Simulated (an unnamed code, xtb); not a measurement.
# C4H5BN2O: which of two isomers lies lower

We compare I, `Bn1ccnc1C=O`, a singlet, with II, `Bn1cncc1C=O`, a singlet. Both are isolated molecules in the gas phase, relaxed with PBE0-D3(BJ)/def2-SVP, each in the lowest conformer that the search found.

I (Å):

```xyz
13

C    -0.5703    0.1276    1.1335
C    -0.4017    1.0403    0.1282
C     0.5023   -0.7734   -0.5645
C     1.2127   -1.6905   -1.4703
B     0.0508   -2.2720    1.4735
N     0.0080   -1.0554    0.7067
N     0.2653    0.4651   -0.9175
O     1.4837   -2.8453   -1.2594
H     0.5769   -3.2435    1.0193
H    -0.4643   -2.2293    2.5615
H    -1.0430    0.1999    2.1101
H    -0.7249    2.0799    0.1016
H     1.4845   -1.1703   -2.4201
```

II (Å):

```xyz
13

C     0.5668   -1.5493   -0.3147
C    -0.2140    0.2141   -1.1889
C     0.0390    0.5412    0.1238
C    -0.1851    1.8297    0.7669
B     0.9997   -0.8942    2.0450
N     0.5551   -0.6200    0.7065
N     0.1190   -1.0880   -1.4463
O     0.0400    2.1113    1.9189
H     1.3989   -2.0134    2.2429
H     0.9587   -0.0386    2.8778
H     0.9278   -2.5637   -0.1385
H    -0.6236    0.8655   -1.9617
H    -0.6103    2.5838    0.0571
```

**Question.** Estimate E(II) − E(I) at the level CCSD(T)/def2-SVP + ΔMP2/def2-TZVPP.

**Answer.** Calculated at CCSD(T)/def2-SVP + ΔMP2/def2-TZVPP: E(II) − E(I) = −1.31 kcal/mol, so structure II lies lower.

How the difference moves with the method:

```
                             level              geometry  E(II) − E(I) (kcal/mol)  departure from the last row (kcal/mol)  job, with rough time for the two
                          GFN2-xTB              GFN2-xTB                     −1.32                                    0.00                      optimisation
                         HF/STO-3G              GFN2-xTB                     +0.11                                   +1.43              single point, 0.42 s
                r2SCAN-D4/def2-SVP              GFN2-xTB                     −1.17                                   +0.15               single point, 2.9 s
              PBE0-D3(BJ)/def2-SVP  PBE0-D3(BJ)/def2-SVP                     −1.34                                   −0.03                optimisation, 32 s
                       HF/def2-SVP  PBE0-D3(BJ)/def2-SVP                     −2.16                                   −0.85           part of the CCSD(T) run
                      MP2/def2-SVP  PBE0-D3(BJ)/def2-SVP                     −0.52                                   +0.80           part of the CCSD(T) run
                  CCSD(T)/def2-SVP  PBE0-D3(BJ)/def2-SVP                     −1.11                                   +0.20                      single point
CCSD(T)/def2-SVP + ΔMP2/def2-TZVPP  PBE0-D3(BJ)/def2-SVP                     −1.31                                                        single point, 51 s
```

As drawn, both hold the same kinds of bond in the same numbers.

HF/STO-3G finds them nearly level. The largest departure from CCSD(T)/def2-SVP + ΔMP2/def2-TZVPP is that of HF/STO-3G, 1.43 kcal/mol. The last row adds to CCSD(T) the change of the MP2 difference between the two basis sets, here −0.20 kcal/mol.

With thermal terms from frequencies at re-optimised GFN2-xTB minima (ideal gas, soft modes damped towards free rotors, one conformer each, 298.15 K, 1 atm): on the last row, ΔE + ΔZPE = −1.24, ΔH = −1.24, ΔG = −1.25 kcal/mol.

The correlated steps freeze 8 core orbitals. Run with the unnamed code, xtb 6.7.1; the last row on 2 threads of Intel(R) Xeon(R) 6975P-C (Granite Rapids) on a shared host.
